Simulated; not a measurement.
CH6Cl2Si2 (`C[Si]([SiH3])(Cl)Cl`). Charge 0, multiplicity 1. Geometry: relaxed with PBE0-D4/def2-TZVP.

```xyz
11

C     1.382    0.467    1.001
Si   -0.035   -0.589    0.442
Si   -1.234    0.206   -1.400
Cl    0.690   -2.458   -0.035
Cl   -1.354   -0.799    2.012
H     2.113    0.575    0.197
H     1.024    1.459    1.287
H     1.874    0.010    1.863
H    -1.810    1.540   -1.080
H    -2.326   -0.747   -1.720
H    -0.323    0.336   -2.568
```

(1) What is the dipole moment at ωB97M-V/def2-TZVPP? (An estimate is asked.)

(2) And with PBE, r2SCAN, B3LYP? (Best estimate.)

(3) Give the Mulliken charges with ωB97M-V, PBE, B3LYP in def2-TZVPP. (Estimate.)

Results:

(1) The program gave: 1.95 D, with components (0.86, 1.68, -0.50) D in this frame, pointing from negative to positive charge.

(2) Computed: PBE 1.88 D, r2SCAN 1.96 D, B3LYP 1.95 D.

(3) The program gave:
| atom | ωB97M-V | PBE | B3LYP |
| --- | --- | --- | --- |
| C1 | -0.42 | -0.36 | -0.37 |
| Si2 | 0.43 | 0.45 | 0.52 |
| Si3 | 0.03 | 0.08 | 0.14 |
| Cl4 | -0.20 | -0.21 | -0.24 |
| Cl5 | -0.20 | -0.21 | -0.24 |
| H6 | 0.13 | 0.12 | 0.11 |
| H7 | 0.13 | 0.12 | 0.11 |
| H8 | 0.13 | 0.12 | 0.11 |
| H9 | -0.01 | -0.04 | -0.05 |
| H10 | 0.00 | -0.03 | -0.04 |
| H11 | -0.01 | -0.04 | -0.05 |

B3LYP here is the variant with VWN-RPA as its local correlation; programs differ in this.

Wall-clock times of runs on this molecule (11 atoms): PBE0-D4/def2-TZVPP single point, 4.7 s; B97M-V/def2-TZVPP single point, 10 s; wB97M-V/def2-TZVPP single point, 16 s; PBE0-D4/def2-TZVP relaxation, 33 s; PBE0-D4/def2-TZVP vibrational analysis, 3.2 min. They ran on 4 threads (processor not recorded). The program was a development build.
